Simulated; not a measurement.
Isolated molecules relaxed with PBE0-D4/def2-TZVP; ΔE leaves out vibrations. CCSD(T)/CBS adds triple-zeta CCSD(T) − MP2 to the extrapolated MP2 energy (def2 sets, frozen cores). Functionals use def2-TZVPP. B3LYP here is the variant with VWN-RPA as its local correlation; programs differ in this. One conformer a species, not always the lowest.

`C#CSB[SiH2]C` + `NCF` → `C[SiH2]NCF` + `BSC#C`  (cleavage of the Si–B bond)

`C#CSB[SiH2]C`:

Cartesian coordinates in Å:
```
C -1.532 1.250 -0.597
C -0.795 2.025 0.045
S 0.779 2.343 0.339
B 0.192 0.986 -1.019
Si 0.677 -0.877 -0.417
C 0.223 -1.201 1.377
H -2.436 0.821 -0.972
H 0.393 1.448 -2.103
H 2.138 -1.112 -0.612
H -0.025 -1.873 -1.283
H 0.747 -0.512 2.042
H 0.490 -2.221 1.663
H -0.850 -1.075 1.537
```

`NCF`:

Cartesian coordinates in Å:
```
N 0.807 -0.383 0.024
C -0.461 0.143 -0.262
F -1.072 0.776 0.834
H 1.475 0.328 0.288
H 0.781 -1.106 0.730
H -0.389 0.899 -1.046
H -1.141 -0.656 -0.568
```

`C[SiH2]NCF`:

Cartesian coordinates in Å:
```
C 1.234 0.190 1.282
Si 0.352 1.104 -0.080
N -0.410 -0.042 -1.144
C -1.128 -1.164 -0.707
F -2.389 -0.838 -0.182
H 0.531 -0.329 1.938
H 1.941 -0.540 0.881
H 1.791 0.901 1.898
H -0.600 2.078 0.525
H 1.296 1.876 -0.933
H -0.707 0.297 -2.047
H -1.318 -1.859 -1.529
H -0.593 -1.675 0.097
```

`BSC#C`:

```xyz
7

B    -0.322   -0.586   -0.322
S     0.143    0.679   -1.810
C     0.463    0.993   -0.239
C     0.376    0.568    0.923
H     0.391   -1.539   -0.368
H    -1.503   -0.607   -0.169
H     0.451    0.492    1.985
```

```
             level  ΔE (kJ/mol)  difference from CCSD(T)/CBS
         r2SCAN-D4        -49.6                          1.7
          B3LYP-D4        -53.1                         -1.8
           ωB97X-V        -53.3                         -2.0
           ωB97M-V        -56.3                         -5.0
            B2PLYP        -57.7                         -6.4
               PBE        -41.3                         10.0
     HF/def2-TZVPP        -75.8                        -24.5
    MP2/def2-TZVPP        -51.2                          0.1
SCS-MP2/def2-TZVPP        -56.3                         -5.0
   CCSD/def2-TZVPP        -56.3                         -5.0
CCSD(T)/def2-TZVPP        -51.7                         -0.4
     HF/def2-QZVPP        -77.1                        -25.8
    MP2/def2-QZVPP        -51.3                          0.0
SCS-MP2/def2-QZVPP        -56.5                         -5.2
      HF/CBS(def2)        -77.2                        -25.9
    CCSD/CBS(def2)        -55.8                         -4.5
       CCSD(T)/CBS        -51.3                            0
```

Largest T1 diagnostic among the species: 0.014.

In def2-TZVPP, CCSD(T) changes the Hartree–Fock value by +24.1 kJ/mol (the triples alone add +4.5 kJ/mol) and MP2 changes it by +24.6 kJ/mol. The D4 term adds +6.8 kJ/mol with B3LYP and +4.0 kJ/mol with PBE0; it sums over pairs of atoms, weighted by their polarisabilities, and B3LYP, whose exchange is more repulsive, gets the larger term. From PBE to PBE0 (25 % exact exchange), in def2-TZVPP and without D4, ΔE moves by −4.6 kJ/mol.

CCSD(T)/CBS has its own doubt, a few kJ/mol and more with outer-core shells, so smaller differences from it don't rank the levels.

Wall times of runs on species here (7 to 13 atoms): PBE0-D4/def2-TZVPP single point (4 runs), 1.1 to 6 s each; r2SCAN-D4/def2-TZVPP single point (4 runs), 1.9 to 7 s each; wB97X-V/def2-TZVPP single point (4 runs), 3.1 to 13 s each; wB97M-V/def2-TZVPP single point (4 runs), 4.3 to 22 s each; PBE0-D4/def2-TZVP relaxation (4 runs), 8 to 74 s each; CCSD(T)/def2-TZVPP single point (4 runs), 13 s to 9.4 min each. They ran on 2 to 4 threads of various Arm Neoverse and Intel Xeon processors. The hosts were shared with other jobs. The program was a development build.
